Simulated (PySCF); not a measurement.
## Ra⁺ (radium, charge +1): UHF calculation

Configuration: [Rn] 7p1, 2P determinant (an excited configuration). Calculation: PySCF 2.14, in aug-cc-pVTZ-X2C; the spin-free X2C one-electron Hamiltonian (Gaussian nucleus).

```json
{
 "Total energy": "-24971.464688 hartree",
 "One-electron energy": "-33964.7365 hartree",
 "Hartree (Coulomb) energy": "9434.2564 hartree",
 "Exchange energy": "-440.9846 hartree",
 "⟨S²⟩": "0.7500",
 "⟨L²⟩": "2.001",
 "Sum of ⟨r⟩": "53.46 bohr",
 "Sum of ⟨r²⟩": "96.87 bohr²",
 "Traceless quadrupole moment −½Σ⟨3z² − r²⟩ along its main axis": "-15.4 e·bohr²",
 "Langevin diamagnetic susceptibility": "-76.7 ×10⁻⁶ cm³/mol"
}
```

```tsv
shell	electrons	mean orbital energy (eV)	spread (eV)	rms radius, mean of both spins (bohr)
1s α	1	-104494.6	0	0.0163
1s β	1	-104494.6	0	0.0163
2s α	1	-19377.9	0	0.0661
2s β	1	-19377.9	0	0.0661
2p α	3	-16445.9	0.004	0.0617
2p β	3	-16445.9	0.007	0.0617
3s α	1	-4892.8	0	0.168
3s β	1	-4892.8	0	0.168
3p α	3	-4053.6	0.002	0.173
3p β	3	-4053.6	0.016	0.173
3d α	5	-3220.6	0.010	0.158
3d β	5	-3220.6	0.015	0.158
4s α	1	-1249.4	0	0.365
4s β	1	-1249.4	0	0.365
4p α	3	-968.91	0.011	0.391
4p β	3	-968.90	0.034	0.391
4d α	5	-650.99	0.025	0.411
4d β	5	-650.98	0.035	0.411
4f α	7	-311.58	0.031	0.420
4f β	7	-311.58	0.037	0.420
5s α	1	-278.91	0	0.779
5s β	1	-278.88	0	0.779
5p α	3	-191.93	0.013	0.874
5p β	3	-191.90	0.067	0.874
5d α	5	-88.202	0.048	1.06
5d β	5	-88.180	0.081	1.06
6s α	1	-50.824	0	1.81
6s β	1	-50.716	0	1.81
6p α	3	-28.615	0.031	2.19
6p β	3	-28.525	0.243	2.19
7p α	1	-6.718	0	6.22
```

Spin-orbit coupling, absent here, splits the open shell strongly.

Densities and radii are taken from the X2C orbitals without a picture-change correction, which distorts them close to the nucleus.

Spin-orbit constants ζ (cm⁻¹) from the X2C one-electron operator on these orbitals: bare nucleus, nucleus screened by l(l+1)(2l+1)/3 electrons, and screened by the Breit-Pauli mean field of the electrons.

```
shell      bare  screened nucleus  mean field
   2p  14860000          14520000         n/a
   3p   3419000           3341000         n/a
   3d    520100            461000         n/a
   4p    868100            848400         n/a
   4d    120300            106600         n/a
   4f     27290             18610         n/a
   5p    181600            177500         n/a
   5d     19510             17290         n/a
   6p     26090             25500         n/a
   7p      1997              1952         n/a
```

To first order the Landé constant is A = 1952 cm⁻¹, so the lowest level has J = 1/2 and lies 0.242 eV below the centre of the term. First order in ζ underestimates the shift of the j = l − 1/2 level at high Z.
